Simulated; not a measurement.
Reactions of C2H5BClF (`CB(F)CCl`).

Gas-phase electronic energies from the program, PBE0-D4/def2-TZVP geometries. CCSD(T)/CBS adds triple-zeta CCSD(T) − MP2 to the extrapolated MP2 energy (def2 sets, frozen cores). This one scheme is used for every species. DFT in def2-TZVPP. def2 core potentials past Kr. For Te outer-core shells are correlated without core-valence functions, which leaves a few kJ/mol of doubt a bond. One conformer a species, not always the lowest. Close contacts that the SMILES don't draw, and that count in the energies: Cl···B 2.32 Å in `CB([SiH3])CCl`.

| reaction | ωB97M-V (kJ/mol) | MP2/CBS(def2) (kJ/mol) | r2SCAN-D4 (kJ/mol) | CCSD(T)/CBS(def2) (kJ/mol) |
| --- | --- | --- | --- | --- |
| `CB(F)CCl` + CH₄ → `CB(C)CCl` + H–F | 150 | 137 | 153 | 141 |
| `CB(F)CCl` + H₂Te → `ClC[TeH]` + `CBF` | 57 | 40 | 59 | 48 |
| `CB(F)CCl` + `BNC` → `BN(C)B(C)F` + `CCl` | -85 | -90 | -83 | -88 |
| `CB(F)CCl` + `CB[SiH3]` → `CB([SiH3])CCl` + `CBF` | -9 | -17 | -10 | -11 |
| `CB(F)CCl` + SiH₄ → `CB(F)[SiH3]` + `CCl` | 36 | 36 | 31 | 32 |
| `CB(F)CCl` + NH₃ → `CB(N)F` + `CCl` | -123 | -123 | -124 | -121 |
| `CB(F)CCl` + `C=N` → `C=NB(C)F` + `CCl` | -78 | -79 | -84 | -75 |
| `CB(F)CCl` + CH₃OH → `COB(C)F` + `CCl` | -141 | -141 | -143 | -141 |

Largest T1 diagnostic: 0.013, for `CB(F)[SiH3]`.

Wall times of runs on species here (2 to 14 atoms): PBE0-D4/def2-TZVPP single point (20 runs), 0.15 to 7 s each; PBE0-D4/def2-TZVP vibrational analysis (17 runs), 1.2 s to 4.3 min each. They ran on 2 to 4 threads of various AMD EPYC, Arm Neoverse and Intel Xeon processors (where recorded). Some hosts were shared, and the program was a development build.
